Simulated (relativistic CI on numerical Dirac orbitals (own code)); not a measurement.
# Slater and spin-orbit integrals, Lv XCIII

These numbers are calculated, not measured: Dirac-Coulomb-Breit CI, orbitals from a KLI potential per configuration, QED by a radiative potential, unscaled Slater integrals (own radial code, finite nucleus).

Slater integrals F^k, G^k are unscaled and averaged over j, outside the closed core [Ne]; ζ comes from projecting the Hamiltonian with its Breit term on Σ l·s of the shell.

- 3s2 3p6 3d6: F^2(3d,3d) = 1.0364e+06, F^4(3d,3d) = 668680, ζ(3d) = 1.8697e+06 cm⁻¹; <r>(3d) = 0.09812, <r^2>(3d) = 0.01117 (bohr units).
- 3s2 3p5 3d7: ζ(3p) = 1.8622e+07, F^2(3d,3d) = 1.0359e+06, F^4(3d,3d) = 668330, F^2(3p,3d) = 916010, G^1(3p,3d) = 985940, G^3(3p,3d) = 649390, ζ(3d) = 1.863e+06 cm⁻¹; <r>(3p) = 0.1042, <r^2>(3p) = 0.01285, <r>(3d) = 0.09815, <r^2>(3d) = 0.01118 (bohr units).
- 3s2 3p4 3d8: F^2(3p,3p) = 887350, ζ(3p) = 1.8627e+07, F^2(3d,3d) = 1.0354e+06, F^4(3d,3d) = 667960, F^2(3p,3d) = 915810, G^1(3p,3d) = 986050, G^3(3p,3d) = 649360, ζ(3d) = 1.8563e+06 cm⁻¹; <r>(3p) = 0.1042, <r^2>(3p) = 0.01286, <r>(3d) = 0.0982, <r^2>(3d) = 0.01119 (bohr units).

(1) Give the Racah parameters of the d shell in 3s2 3p6 3d6.

Averages of the first 10 configurations, taken without configuration mixing, which lowers the lowest level and can move excited configurations by several eV; other configurations of the list can lie among them:

```csv
Configuration,Parity,States,Average energy above the lowest level (eV)
3s2 3p6 3d6,even,210,943.3
3s2 3p5 3d7,odd,720,3076.9
3s2 3p4 3d8,even,675,5225.4
3s 3p6 3d7,even,240,5849.4
3p6 3d8,even,45,10777.3
3s2 3p6 3d5 4s,even,504,5651.1
3s 3p5 3d8,odd,540,7980.1
3s2 3p6 3d5 4p,odd,1512,6712.2
3s2 3p6 3d5 4d,even,2520,7544.3
3s2 3p4 3d7 4s,even,3600,9905.9
```

Results:

(1) B = F²/49 − 5F⁴/441 = 13569 cm⁻¹ and C = 35F⁴/441 = 53070 cm⁻¹.

The run behind this needed 1.7 s of wall time on one thread (processor not recorded).
